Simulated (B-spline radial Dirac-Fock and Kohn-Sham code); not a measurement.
**What relativity does to the binding energies of Pu⁸⁶⁺**

System: the Pu⁸⁶⁺ ion, [He] 2s2 2p4.

Both columns are ΔSCF binding energies of the configuration average from a B-spline atomic structure program: non-relativistic Hartree-Fock with a point nucleus, and Dirac-Fock with a finite nucleus and the Coulomb interaction alone, averaged over the two j levels with weights 2j+1.

| shell | Hartree-Fock (eV) | Dirac-Fock (eV) | shift (eV) | shift (%) |
| --- | --- | --- | --- | --- |
| 1s | 115300.9 | 132926.0 | +17625.10 | +15.29 |
| 2s | 27202.0 | 32505.1 | +5303.12 | +19.50 |
| 2p | 26834.8 | 28954.7 | +2119.98 | +7.90 |

Relativity binds 1s, 2s, 2p more strongly, among those listed most of all 2s in relative terms.

Values without a named source are computed, but for edge energies of neutral atoms, which are taken from tables.
